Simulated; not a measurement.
Consider the substitution at a C–B bond: `CB(Cl)CN` + `N=CS` → `NC/N=C/S` + `CBCl`.

Program: an electronic-structure code. Geometries: PBE0-D4/def2-TZVP. ΔE: electronic, gas phase. CBS: MP2 limit from def2 TZ/QZ plus the TZ coupled-cluster correction, frozen cores. This one scheme is used for every species. Functionals use def2-TZVPP. Each species was taken in one conformer, which may not be the lowest.

(1) Is it downhill or uphill in electronic energy at CCSD(T)/CBS, and by how much? (Best estimate.)

(2) What do these levels give: PBE-D4, ωB97M-V, PBE0, HF/def2-TZVPP, CCSD/def2-TZVPP, HF/CBS(def2)? (Best estimate.)

Largest T1 diagnostic among the species: 0.014.

## Answers

(1) The program gave: Uphill: ΔE = +43.9 kJ/mol.

(2) The calculation gave: PBE-D4 43.8, ωB97M-V 46.5, PBE0 43.2, HF/def2-TZVPP 33.2, CCSD/def2-TZVPP 41.7, HF/CBS(def2) 32.8 kJ/mol.

The D4 term adds +3.6 kJ/mol with B3LYP and +1.8 kJ/mol with PBE0; it sums over pairs of atoms, weighted by their polarisabilities, and B3LYP, whose exchange is more repulsive, gets the larger term. In def2-TZVPP, CCSD(T) changes the Hartree–Fock value by +8.2 kJ/mol (the triples alone add −0.2 kJ/mol) and MP2 changes it by +8.8 kJ/mol.

B3LYP here is the variant with VWN-RPA as its local correlation; programs differ in this.

Wall times of runs on species here (6 to 12 atoms): PBE-D4/def2-TZVPP single point (4 runs), 1.2 to 2.8 s each; PBE0-D4/def2-TZVP vibrational analysis (2 runs), 52 s to 2.1 min each. They ran on 2 to 4 threads of various AMD EPYC and Arm Neoverse processors (where recorded). Some hosts were shared with other jobs. The program was a development build.
